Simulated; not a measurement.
Reactions of `[OH][AlH][Zn][F]`.

Computed with an electronic-structure code on PBE0-D4/def2-TZVP structures; ΔE is electronic, products minus reactants. CCSD(T)/CBS adds triple-zeta CCSD(T) − MP2 to the extrapolated MP2 energy (def2 sets, frozen cores). This one scheme is used for every species, atoms too. No spin–orbit coupling; open shells (•) take unrestricted orbitals. Spin–orbit coupling would lower the free atoms: a little for Al, F, O. For Br outer-core shells are correlated without core-valence functions, so the limit isn't a true one: a few kJ/mol of doubt a bond, and 10 to 20 or more in all where bonds break to atoms. Scalar relativity is left out up to krypton. Each species was taken in one conformer, which may not be the lowest.

(1) Order these by ΔE at CCSD(T)/CBS, lowest first. (Estimate.)
A. `[OH][AlH][Zn][F]` + NH₃ → `[NH2][AlH][OH]` + `[F][ZnH]`
B. `[OH][AlH][Zn][F]` + HCl → `[OH][AlH][Cl]` + `[F][ZnH]`
C. `[OH][AlH][Zn][F]` + `O[SiH3]` → `[F][Zn][O][SiH3]` + `[OH][AlH2]`
D. `[OH][AlH][Zn][F]` + `N[SiH3]` → `[OH][AlH][NH][SiH3]` + `[F][ZnH]`
E. `[OH][AlH][Zn][F]` + HBr → `[F][Zn][Br]` + `[OH][AlH2]`
F. `[OH][AlH][Zn][F]` → Al• + F• + 2 H• + O• + Zn (atom)
G. `[OH][AlH][Zn][F]` + `OB(O)O` → `OB(O)[O][Zn][F]` + `[OH][AlH2]`
H. `[OH][AlH][Zn][F]` + HCl → `[F][Zn][Cl]` + `[OH][AlH2]`

Largest T1 diagnostic: 0.018, for Al•.

Results:

(1) B (-30.2 kcal/mol), E (-21.7 kcal/mol), H (-17.4 kcal/mol), D (-14.7 kcal/mol), A (-11.8 kcal/mol), C (0.0 kcal/mol), G (+5.3 kcal/mol), F (+419.2 kcal/mol).

Wall times of runs on species here (2 to 10 atoms): PBE0-D4/def2-TZVP relaxation (16 runs), 0.65 to 66 s each; PBE0-D4/def2-TZVP vibrational analysis (15 runs), 1.5 s to 2.6 min each. They ran on 2 to 4 threads of various AMD EPYC, Arm Neoverse and Intel Xeon processors (where recorded). Some hosts were shared with other jobs. The program was a development build.
